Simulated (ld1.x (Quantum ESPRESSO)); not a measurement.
**Building the RRKJ potential for dysprosium (PBE, scalar-relativistic).**

- Element: dysprosium
- Generator: ld1.x (Quantum ESPRESSO) 7.5
- Type: norm-conserving RRKJ (Kleinman–Bylander form)
- Functional: PBE
- Relativity: scalar-relativistic
- Frozen core: [Xe] 4f9
- Valence charge: 3
- Reference configuration: 5d1 6s2 6p0
- Partial waves: 6p (bound, empty): rc 3.05 bohr; 5d (bound): rc 3.00 bohr; 6s (bound): rc 2.60 bohr
- Local potential: the s channel
- Core correction: none
- rho0: 0.001

All-electron outer shells of the reference configuration (PBE, scalar-relativistic, ld1.x):

```json
{"shell": "5p", "level (eV)": "-28.51", "outermost node (bohr)": "0.67", "outermost maximum (bohr)": "1.30"}
{"shell": "4f", "level (eV)": "-9.19", "outermost node (bohr)": "–", "outermost maximum (bohr)": "0.53"}
{"shell": "6s", "level (eV)": "-4.26", "outermost node (bohr)": "1.54", "outermost maximum (bohr)": "3.31"}
{"shell": "5d", "level (eV)": "-2.31", "outermost node (bohr)": "0.76", "outermost maximum (bohr)": "1.91"}
{"shell": "6p", "level (eV)": "-1.33", "outermost node (bohr)": "1.86", "outermost maximum (bohr)": "4.47"}
```

(1) Is a potential produced?

Results:

(1) No. ld1.x (Quantum ESPRESSO) 7.5 stopped with "compute_chi: n is too large": the Bessel-function wave could not be built (negative determinant in compute_phi), and the routine for χ then failed on it.

Timing: the run behind this lasted 0.2 s of wall time on one thread (processor not recorded).
